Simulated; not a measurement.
Input:

Input:
```yaml
crystal:
  periodic: [false, false, false]
  atoms:
    - {symbol: Ag, position_ang: [-0.00000000, -0.00000000, -0.63988361]}
    - {symbol: C, position_ang: [0.00000000, 0.00000000, 1.51185450]}
    - {symbol: O, position_ang: [0.00000000, 0.00000000, 2.62542533]}
basis:
  gaussian:
    orbitals: def2-TZVP
total_charge: 1
magnetization: {spin_polarized: false}
correlation: {method: mp2, electrons: outside_noble_gas}
relax: {f_tol: 0.003, max_steps: 100}
```

Question: What final total energy does it print?

Answer: -259.31982 Eh (MP2/def2-TZVP). The basis has 102 functions.
